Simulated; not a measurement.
Np XIV, configuration [Hg] (the NIST ground configuration).

Calculated with a radial shooting solver on a logarithmic mesh with Libxc functionals: scalar-relativistic Kohn-Sham, BLYP, spin-polarised, spherical densities, finite nucleus; Fermi nuclear charge, rms radius 5.7436 fm.

Energy parts (eV):
total: -781165.13
kinetic: 921822.19
electron-nucleus: -1962950.04
Hartree: 272874.00
exchange-correlation: -12911.28

Orbitals (lengths in bohr, moments of r in powers of bohr; <r^-3> diverges for s and p1/2; r(90%) holds 90 % of the orbital's charge):
| orbital | occ. | eigenvalue (eV) | r(90%) | <r^-3> |
|---|---|---|---|---|
| 1s | 2 | -119248.1 | 0.0249 | - |
| 2s | 2 | -22566.01 | 0.0882 | - |
| 2p | 6 | -18728.34 | 0.0862 | 49740 |
| 3s | 2 | -5878.371 | 0.214 | - |
| 3p | 6 | -4815.236 | 0.224 | 12120 |
| 3d | 10 | -3904.723 | 0.211 | 1334 |
| 4s | 2 | -1664.754 | 0.450 | - |
| 4p | 6 | -1317.103 | 0.489 | 3210 |
| 4d | 10 | -971.5599 | 0.519 | 323.0 |
| 4f | 14 | -607.5667 | 0.535 | 72.68 |
| 5s | 2 | -531.3696 | 0.912 | - |
| 5p | 6 | -421.3275 | 1.03 | 795.9 |
| 5d | 10 | -305.0892 | 1.19 | 69.02 |
| 6s | 2 | -229.5744 | 1.75 | - |

The highest occupied level is 6s at -229.57 eV. The electron density at the nucleus is 7.472e+06 e/bohr^3 (large components only).

The run behind this took 0.31 s (wall time) on one thread (processor not recorded).
